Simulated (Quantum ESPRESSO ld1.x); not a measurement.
All-electron atom: the radium ion Ra3.5+ in [Xe] 4f14 5d10 6s1.5 6p5 (fractional occupations, a model configuration). Calculated with ld1.x of Quantum ESPRESSO 7.5: Dirac Kohn-Sham, BLYP, spin-unpolarised, spherical densities, point nucleus; open shells are shared between the two j in proportion to 2j + 1.

Spin-orbit splittings of the eigenvalues, e(l+1/2) - e(l-1/2), with zeta = 2 splitting/(2l+1) and mean radii in bohr:

shell  occ.  splitting (eV)  zeta (eV)  <r> j=l-1/2  <r> j=l+1/2
2p        6            3078       2052      0.04920      0.05890
3p        6               ?          ?       0.1480       0.1655
3d       10           145.2      58.08       0.1431       0.1484
4p        6           178.4      118.9       0.3429       0.3786
4d       10           33.11      13.25       0.3779       0.3889
4f       14           8.234      2.352       0.3850       0.3906
5p        6           39.26      26.17       0.7674       0.8484
5d       10           5.603      2.241       0.9750        1.005
6p        5           6.552      4.368        1.822        2.023

Estimate the 3p splitting.

Answer. 700.6 eV (zeta = 467.0 eV).

The calculation behind this took 0.76 s of wall time on one thread (processor not recorded).
